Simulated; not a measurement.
Correlation energies from several functionals, in hartree. Species: Xe3+ [Kr] 4d10 5s2 5p3; Al+ [Ne] 3s2; Ba [Xe] 6s2; Ga2+ [Ar] 3d10 4s1; Ca2+ [Ar]. All-electron calculation, non-relativistic Kohn-Sham, exchange-only LDA, spin-polarised, spherical densities, point nucleus. Program: a radial shooting solver on a logarithmic mesh with Libxc functionals. Every spin shell is full or empty, so the densities are truly spherical. Functionals are evaluated on that one density, not self-consistently.

functional,Xe3+,Al+,Ba,Ga2+,Ca2+
PW92,-5.0052,-0.92940,-5.3535,-2.6601,-1.5113
Wigner,-2.6777,-0.61549,-2.9685,-1.5302,-0.94653
PBE,-2.7843,-0.42127,-3.0052,-1.4010,-0.73858
LYP,-2.6253,-0.48121,-2.8313,-1.4178,-0.78848
P86,-3.1596,-0.47916,-3.4192,-1.5879,-0.84087
PW91,-3.0138,-0.46458,-3.2455,-1.5235,-0.81006
AM05,-4.6714,-0.83614,-4.9924,-2.4534,-1.3755
SCAN,-2.7831,-0.42564,-3.0160,-1.4121,-0.72406
r2SCAN,-2.8009,-0.42913,-3.0352,-1.4206,-0.73133

Cost: 5 timed runs behind this took 0.17 to 0.34 s of wall time each (median 0.24 s), on one thread (processor not recorded).
